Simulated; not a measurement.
The numbers below are computed, except where a source is named.
Q: Successive ionisation energies (eV) of one element, from differences of total energies of ions in their ground configurations, starting at charge 66: 7603.3, 7957.7, 8135.5, 8314.5, 8494.9, 8989.8, 9144.4, 9299.4, 9454.4, 10522.1, 10694.4, 11070.5, 11228.2, 23535, 23948, 24364, 24780, 28743, 29245, 29972, 30355, 120622. Code: a radial shooting solver on a logarithmic mesh with Libxc functionals. Model: Dirac Kohn-Sham, PBE, spin-unpolarised, spherical densities, finite nucleus; open shells fill j = l - 1/2 first; Fermi nuclear charge, rms radius 5.6697 fm. Which element is it?

A: Actinium (Z = 89). The first species listed is Ac66+ in [Ar] 3d5, the last Ac87+ in [He].

Run times: 23 timed runs behind this needed 0.02 to 0.08 s of wall time each (median 0.05 s), on one thread (processor not recorded).
